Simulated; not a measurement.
All-electron atom: S in [He] 2s2 2p4 3s2 3p4 4p2 (not the ground configuration).

Method: scalar-relativistic Kohn-Sham, PBE, spin-polarised, spherical densities, finite nucleus; open shells are filled with parallel spins first; Fermi nuclear charge, rms radius 3.2611 fm; computed with a radial shooting solver on a logarithmic mesh with Libxc functionals.

Energy parts (eV):
| part | energy |
|---|---|
| total | -10493.310 |
| kinetic | 10536.521 |
| electron-nucleus | -24494.965 |
| Hartree | 4101.046 |
| exchange-correlation | -635.912 |

Orbitals (lengths in bohr, moments of r in powers of bohr; r(90%) holds 90 % of the orbital's charge):
orbital  occ.  eigenvalue (eV)      <r>  r(90%)
1s up       1        -2496.566  0.09684   0.173
1s down     1        -2491.663  0.09668   0.173
2s up       1        -273.5398   0.4567   0.710
2s down     1        -264.6479   0.4604   0.716
2p up       3        -223.0717   0.4115   0.677
2p down     1        -212.8614   0.4165   0.686
3s up       1         -36.6244    1.413    2.10
3s down     1         -33.3161    1.441    2.15
3p up       3         -24.1135    1.522    2.32
3p down     1         -20.9866    1.573    2.41
4p up       2          -2.5530    5.284    7.75

The highest occupied level is 4p up at -2.553 eV. Spin moment in Bohr magnetons: 6. The electron density at the nucleus is 2990 e/bohr^3 (large components only). Summed over all electrons, <r^2> = 80.37 bohr^2, which gives a Langevin (diamagnetic) susceptibility term of -63.7 x 10^-6 cm^3/mol.

Time and hardware: the run behind this needed 0.2 s of wall time on one thread (processor not recorded).
